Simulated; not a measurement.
**Nudged elastic band run: CH₆BFO**

Input file:

```yaml
crystal:
  periodic: [false, false, false]
  atoms:
    - { symbol: B, position_ang: [0.001639, -0.285924, -0.15178] }
    - { symbol: H, position_ang: [-0.07025, -0.504402, 1.057675] }
    - { symbol: C, position_ang: [1.384485, -0.084399, -0.854478] }
    - { symbol: H, position_ang: [2.086256, -0.902139, -0.607886] }
    - { symbol: H, position_ang: [1.305563, 0.002314, -1.949965] }
    - { symbol: H, position_ang: [1.843233, 0.843179, -0.462625] }
    - { symbol: O, position_ang: [-1.153861, -0.288914, -0.876509] }
    - { symbol: H, position_ang: [-1.93908, -0.415077, -0.309917] }
    - { symbol: F, position_ang: [0.092913, 2.047922, 1.229308] }
    - { symbol: H, position_ang: [0.115902, 1.14284, 1.519277] }
basis:
  gaussian: { orbitals: "6-31G*" }
hamiltonian:
  xc: pbe
  dispersion: d4
neb:
  order_check: false
  images: 5
  f_tol: 0.05
  max_iterations: 60
  final_atoms:
    - { symbol: B, position_ang: [-0.28547032, 0.26448295, -0.56011127] }
    - { symbol: H, position_ang: [0.79229142, 1.04738225, 3.24302414] }
    - { symbol: C, position_ang: [1.16851838, -0.13628726, -1.02965024] }
    - { symbol: H, position_ang: [1.20961438, -1.00309497, -1.71134483] }
    - { symbol: H, position_ang: [1.65154374, 0.71724367, -1.54004484] }
    - { symbol: H, position_ang: [1.80198347, -0.36309828, -0.15294498] }
    - { symbol: O, position_ang: [-1.4513104, -0.33684166, -0.95151404] }
    - { symbol: H, position_ang: [-1.26861763, -1.06546874, -1.57434082] }
    - { symbol: F, position_ang: [-0.43852364, 1.28717983, 0.30712508] }
    - { symbol: H, position_ang: [0.4867706, 1.14390222, 2.56290179] }
  initial_path:
    images:
      - { positions_ang: [[0.001639, -0.285924, -0.15178], [-0.07025, -0.504402, 1.057675], [1.384485, -0.084399, -0.854478], [2.086256, -0.902139, -0.607886], [1.305563, 0.002314, -1.949965], [1.843233, 0.843179, -0.462625], [-1.153861, -0.288914, -0.876509], [-1.93908, -0.415077, -0.309917], [0.092913, 2.047922, 1.229308], [0.115902, 1.14284, 1.519277]] }
      - { positions_ang: [[0.00134275, -0.1904364, -0.10034489], [-0.0474872, -0.32568903, 1.21918563], [1.38556626, -0.05853307, -0.83466817], [1.96559741, -0.95279396, -0.71974726], [1.28694851, 0.16167932, -1.89423198], [1.94643698, 0.7448164, -0.37942405], [-1.17560122, -0.19979519, -0.81911308], [-1.86730286, -0.56575276, -0.36645597], [0.08283376, 1.88081628, 0.98027619], [0.08846562, 1.06108841, 1.50762358]] }
      - { positions_ang: [[0.0010465, -0.0949488, -0.04890978], [-0.0247244, -0.14697606, 1.38069626], [1.38664752, -0.03266714, -0.81485834], [1.84493882, -1.00344892, -0.83160851], [1.26833402, 0.32104465, -1.83849897], [2.04964096, 0.64645379, -0.29622309], [-1.19734145, -0.11067638, -0.76171716], [-1.79552571, -0.71642851, -0.42299495], [0.07275452, 1.71371056, 0.73124438], [0.06102923, 0.97933682, 1.49597016]] }
      - { positions_ang: [[0.00075024, 0.0005388, 0.00252533], [-0.0019616, 0.03173691, 1.54220689], [1.38772878, -0.00680121, -0.79504851], [1.72428023, -1.05410388, -0.94346977], [1.24971953, 0.48040997, -1.78276595], [2.15284493, 0.54809119, -0.21302214], [-1.21908167, -0.02155758, -0.70432123], [-1.72374857, -0.86710427, -0.47953392], [0.06267527, 1.54660484, 0.48221257], [0.03359285, 0.89758524, 1.48431674]] }
      - { positions_ang: [[-0.09465661, 0.08852018, -0.1850202], [0.26278941, 0.37028535, 2.10914598], [1.31465864, -0.04996323, -0.87324909], [1.55272495, -1.03710091, -1.19942812], [1.38366094, 0.55935453, -1.70185891], [2.03589111, 0.24436137, -0.19299642], [-1.29649125, -0.12665227, -0.78671884], [-1.57203826, -0.93322576, -0.84446955], [-0.10439103, 1.46012984, 0.42385007], [0.1846521, 0.9796909, 1.84384509]] }
      - { positions_ang: [[-0.19006347, 0.17650157, -0.37256573], [0.52754042, 0.7088338, 2.67608506], [1.24158851, -0.09312525, -0.95144967], [1.38116966, -1.02009794, -1.45538647], [1.51760234, 0.6382991, -1.62095188], [1.91893729, -0.05936846, -0.1729707], [-1.37390082, -0.23174697, -0.86911644], [-1.42032794, -0.99934725, -1.20940518], [-0.27145733, 1.37365484, 0.36548758], [0.33571135, 1.06179656, 2.20337344]] }
      - { positions_ang: [[-0.28547032, 0.26448295, -0.56011127], [0.79229142, 1.04738225, 3.24302414], [1.16851838, -0.13628726, -1.02965024], [1.20961438, -1.00309497, -1.71134483], [1.65154374, 0.71724367, -1.54004484], [1.80198347, -0.36309828, -0.15294498], [-1.4513104, -0.33684166, -0.95151404], [-1.26861763, -1.06546874, -1.57434082], [-0.43852364, 1.28717983, 0.30712508], [0.4867706, 1.14390222, 2.56290179]] }
```

Run as:

```bash
$ dft run input.yaml --threads 1 --pin off --max-ram 2048MiB --backend cpu --events-out ev --progress --plain --runs-dir out
```

Output, in part (warnings, iteration lines, the closing report on the highest movable image, with atoms numbered from 0):

```
NEB end point (image 0): max|allowed force component| = 1.446e-2 eV/Å (the criterion of neb.relax_end_points is 1.000e-2)
NEB end point (image 6): max|allowed force component| = 2.827e-2 eV/Å (the criterion of neb.relax_end_points is 1.000e-2)
NEB iter   1: max|band force component| = 9.267e0 eV/Å  barrier→ = 1.9829 eV  barrier← = 3.5842 eV  Δτ_max = 0.2000 Å  (183 SCF iters)
NEB iter   2: max|band force component| = 3.201e0 eV/Å  barrier→ = 1.3480 eV  barrier← = 2.9493 eV  Δτ_max = 0.1976 Å  (175 SCF iters)
NEB iter   3: max|band force component| = 3.049e0 eV/Å  barrier→ = 0.6685 eV  barrier← = 2.2698 eV  Δτ_max = 0.1983 Å  (151 SCF iters)
NEB iter   4: max|band force component| = 2.959e0 eV/Å  barrier→ = 0.6740 eV  barrier← = 2.2753 eV  Δτ_max = 0.1458 Å  (144 SCF iters)
NEB iter   5: max|band force component| = 1.567e0 eV/Å  barrier→ = 0.6243 eV  barrier← = 2.2256 eV  Δτ_max = 0.1917 Å  (137 SCF iters)
NEB iter   6: max|band force component| = 9.098e-1 eV/Å  barrier→ = 0.4451 eV  barrier← = 2.0464 eV  Δτ_max = 0.1951 Å  (160 SCF iters)
NEB iter   7: max|band force component| = 1.131e0 eV/Å  barrier→ = 0.2456 eV  barrier← = 1.8470 eV  Δτ_max = 0.1003 Å  (147 SCF iters)
NEB iter   8: max|band force component| = 8.867e-1 eV/Å  barrier→ = 0.1298 eV  barrier← = 1.7311 eV  Δτ_max = 0.1010 Å  (142 SCF iters)
NEB iter   9: max|band force component| = 5.848e-1 eV/Å  barrier→ = 0.0609 eV  barrier← = 1.6622 eV  Δτ_max = 0.1011 Å  (138 SCF iters)
NEB iter  10: max|band force component| = 5.753e-1 eV/Å  barrier→ = 0.0528 eV  barrier← = 1.6541 eV  Δτ_max = 0.0999 Å  (139 SCF iters)
NEB iter  11: max|band force component| = 6.071e-1 eV/Å  barrier→ = 0.1027 eV  barrier← = 1.7041 eV  Δτ_max = 0.0999 Å  (139 SCF iters)
NEB iter  12: max|band force component| = 7.019e-1 eV/Å  barrier→ = 0.0366 eV  barrier← = 1.6380 eV  Δτ_max = 0.1001 Å  (141 SCF iters)
NEB iter  13: max|band force component| = 6.375e-1 eV/Å  barrier→ = 0.0364 eV  barrier← = 1.6377 eV  Δτ_max = 0.1943 Å  (136 SCF iters)
NEB iter  14: max|band force component| = 5.509e-1 eV/Å  barrier→ = 0.0356 eV  barrier← = 1.6369 eV  Δτ_max = 0.0825 Å  (149 SCF iters)
NEB iter  15: max|band force component| = 4.858e-1 eV/Å  barrier→ = 0.0357 eV  barrier← = 1.6370 eV  CI = image 1  Δτ_max = 0.0540 Å  (137 SCF iters)
NEB iter  16: max|band force component| = 2.287e-1 eV/Å  barrier→ = 0.0392 eV  barrier← = 1.6405 eV  CI = image 1  Δτ_max = 0.0745 Å  (144 SCF iters)
NEB iter  17: max|band force component| = 9.564e-2 eV/Å  barrier→ = 0.0413 eV  barrier← = 1.6426 eV  CI = image 1  Δτ_max = 0.0827 Å  (142 SCF iters)
NEB iter  18: max|band force component| = 1.478e-1 eV/Å  barrier→ = 0.0420 eV  barrier← = 1.6433 eV  CI = image 1  Δτ_max = 0.0414 Å  (140 SCF iters)
NEB iter  19: max|band force component| = 1.552e-1 eV/Å  barrier→ = 0.0423 eV  barrier← = 1.6436 eV  CI = image 1  Δτ_max = 0.0207 Å  (142 SCF iters)
NEB iter  20: max|band force component| = 8.117e-2 eV/Å  barrier→ = 0.0421 eV  barrier← = 1.6434 eV  CI = image 1  Δτ_max = 0.0207 Å  (145 SCF iters)
NEB iter  21: max|band force component| = 5.554e-2 eV/Å  barrier→ = 0.0421 eV  barrier← = 1.6434 eV  CI = image 1  Δτ_max = 0.0207 Å  (147 SCF iters)
NEB iter  22: max|band force component| = 3.894e-2 eV/Å  barrier→ = 0.0421 eV  barrier← = 1.6434 eV  CI = image 1  Δτ_max = 0.0000 Å  (272 SCF iters)
Total energy: -6568.15250244 eV, -241.3751524111 hartree
Atom 0 at     0.052684    -0.295227    -0.026522 Å, force    -0.002627    -0.000007     0.000068 eV/Å
Atom 1 at    -0.045857    -0.307719     1.200409 Å, force     0.003804    -0.000374     0.000251 eV/Å
Atom 2 at     1.422069    -0.090880    -0.765119 Å, force    -0.002942    -0.003790     0.000022 eV/Å
Atom 3 at     1.665728    -0.978794    -1.377667 Å, force     0.000360     0.001919     0.002883 eV/Å
Atom 4 at     1.350908     0.760883    -1.465140 Å, force     0.000410     0.000890    -0.002012 eV/Å
Atom 5 at     2.267368     0.097562    -0.084733 Å, force     0.002556     0.000161     0.000322 eV/Å
Atom 6 at    -1.066939    -0.570206    -0.758858 Å, force    -0.003157     0.000036    -0.002957 eV/Å
Atom 7 at    -1.852528    -0.683220    -0.190729 Å, force     0.003660     0.001783     0.000658 eV/Å
Atom 8 at    -0.123276     2.200484     0.764057 Å, force     0.000063    -0.003675     0.001768 eV/Å
Atom 9 at    -0.003355     1.422518     1.297401 Å, force    -0.002129     0.003056    -0.001003 eV/Å
Dipole moment:    -0.136605    -0.303159     0.262983 e Å
```

It converged. A vibrational analysis at the climbing image gives one clearly imaginary mode, 128i cm⁻¹: a first-order saddle point. The orbitals stay closed-shell, which can raise the energy where a bond breaks towards radicals; this wasn't checked here.

Final band (atoms are numbered from 1 in the order of the input):

```csv
image,path coordinate (Å),energy (eV),B1–H2 (Å),F9–H10 (Å),B1–F9 (Å)
0,0.00,0.000,1.23,0.95,2.71
1,1.78,0.042,1.23,0.95,2.62
2,3.16,0.001,1.23,0.95,2.73
3,4.55,-0.272,1.76,1.64,1.50
4,5.93,-1.408,2.46,2.33,1.35
5,7.32,-1.584,3.36,2.50,1.35
6,8.70,-1.601,4.03,2.44,1.35
```

The run took 3.3 min on 1 thread of Arm Neoverse V2, with other jobs on the host, peak memory 0.12 GiB.
